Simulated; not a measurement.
Basis sets compared for [Nb(NH3)(CO)5]- (C₅H₃NNbO₅⁻). Charge -1, multiplicity 1. Geometry r2SCAN-D4/def2-SVP. The program on 4 threads of Arm Neoverse V1 on a shared host; times are rough, and most runs start from earlier orbitals.

```xyz
15

Nb    0.222   -0.155    0.105
N    -1.630    1.156   -0.771
H    -2.355    0.544   -1.143
H    -1.334    1.773   -1.525
H    -2.057    1.733   -0.049
C     1.764   -1.278    0.841
O     2.648   -1.925    1.263
C     0.426    1.091    1.798
O     0.598    1.741    2.757
C     0.152   -1.476   -1.543
O     0.175   -2.244   -2.427
C     1.674    1.006   -0.897
O     2.537    1.602   -1.418
C    -1.083   -1.414    1.189
O    -1.736   -2.154    1.820
```

In the def2 sets Nb takes a core potential; there is no spin–orbit coupling. The restricted singlet is unstable towards broken spin symmetry in Hartree–Fock (as tested in another run); at PBE-D4/def2-SVPD, PBE-D4/def2-TZVPD, PBE0-D4/def2-SVPD, PBE0-D4/def2-TZVPD this wasn't settled.

```csv
level,functions,energy (Eh),HOMO (eV),LUMO (eV),wall time
PBE-D4/def2-SVPD,293,-679.3312,-0.24,1.30,8 s
PBE0-D4/def2-SVPD,293,-679.2338,-0.94,1.96,12 s
```

Q: Estimate the rows for PBE-D4/def2-TZVPD, PBE0-D4/def2-TZVPD.

A: 
| level | functions | energy (Eh) | HOMO (eV) | LUMO (eV) | wall time |
| --- | --- | --- | --- | --- | --- |
| PBE-D4/def2-TZVPD | 489 | -680.0310 | -0.19 | 1.25 | 13 s |
| PBE0-D4/def2-TZVPD | 489 | -679.9378 | -0.88 | 1.89 | 26 s |
